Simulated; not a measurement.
Several starts with the same atoms were relaxed. Ga2H2O. Multiplicity 1 throughout.

Each start was first relaxed at a cheaper level, as named. Atoms are numbered as in the pre-relaxed start A:

```xyz
5

O      0.9748    -0.1811    -0.0289
Ga     2.7514    -0.5012    -0.0806
Ga    -0.7797     0.1422     0.0229
H     -1.7294    -1.1007    -0.0770
H     -1.2169     1.6409     0.1637
```
Charge 0, spin multiplicity 1.

A. [Ga][O][GaH2]; pre-relaxed with B3LYP (VWN5)/def2-TZVP
B. [O]=[Ga][GaH2]; pre-relaxed with B3LYP (VWN5)/def2-TZVP
C. [OH][GaH][Ga]; pre-relaxed with B3LYP (VWN5)/def2-TZVP

**Question.** Pick the start whose final structure lies lowest (frozen-core MP2/def2-TZVP, restricted as run).

**Answer.** A (final structure: same bonds; C2v).

```json
[
 {"": "A", "first stationary point": "minimum", "final structure": "same bonds", "point group": "C2v", "ΔE (kcal/mol)": "0.0"},
 {"": "B", "first stationary point": "minimum", "final structure": "same bonds", "point group": "C2v", "ΔE (kcal/mol)": "45.1"},
 {"": "C", "first stationary point": "minimum", "final structure": "formed Ga–O (bonds: 1 Ga–Ga, 1 Ga–H, 2 Ga–O, 1 H–O)", "point group": "Cs", "ΔE (kcal/mol)": "26.1"}
]
```

ΔE is the electronic energy of the final structure above the lowest one found. Bonds are judged by distance (1.2 times the sum of covalent radii, 1.32 for bridging hydrogen, 1.5 where pieces are held stiffly; atoms across a flat four-ring of two O, N, S or halogen bridges, and doubly bridged s-block atoms, are not joined). An optimiser finds the nearest stationary point, so a lower structure may exist. Each isomer stands in the conformation that its start led to.
